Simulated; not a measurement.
Input (PBE0/def2-TZVP):

Input:
```yaml
crystal:
  periodic: [false, false, false]
  atoms:
    - {symbol: Sn, position_ang: [-0.00000000, -0.00000000, -0.60735660]}
    - {symbol: Cl, position_ang: [0.00000000, 0.00000000, 1.78634293]}
basis:
  gaussian:
    orbitals: def2-TZVP
hamiltonian:
  xc: {name: PBE0}
magnetization: {spin_polarized: true, initial_magnetization: 1}
relax: {f_tol: 0.003, max_steps: 100}
```

End of the output:

```
mean field -18351.39208894 eV, -674.4012202483 hartree, gradient 1.6e-5 eV, S^2 0.753794; 0 other end points of the search recorded, 0 dependent functions left out
the calculation of the forces begins
reference -18351.39211618 eV, -674.4012212493 hartree; 20, 19 occupied and 67, 68 virtual orbitals, 729 factors
relax step   3: F+E_penalty+E_count = -18351.39208894 eV  Δ(F+E_penalty+E_count) = -2.188e-4 eV  max|allowed force component| = 4.141e-4 eV/Å  Δτ_max = 0.0030 Å  (35 SCF iters, accepted)
integrals: 0.02 GiB planned
729 factors; their error is unknown
mean field: 0.32 GiB planned
mean field evaluation 64: about -18351.3921 eV, gradient 2.2e-5 eV
mean field -18351.39208894 eV, -674.4012202483 hartree, gradient 1.6e-5 eV, S^2 0.753794; 2 other end points of the search recorded, 0 dependent functions left out
the calculation of the forces begins
reference -18351.39211618 eV, -674.4012212492 hartree; 20, 19 occupied and 67, 68 virtual orbitals, 729 factors
Total energy: -18351.39211618 eV, -674.4012212492 hartree
Atom 0 at    -0.000000    -0.000000    -0.594300 Å, force     0.000000     0.000000    -0.000414 eV/Å
Atom 1 at     0.000000     0.000000     1.773286 Å, force    -0.000000     0.000000     0.000414 eV/Å
Dipole moment:    -0.000000    -0.000000    -0.544971 e Å
```
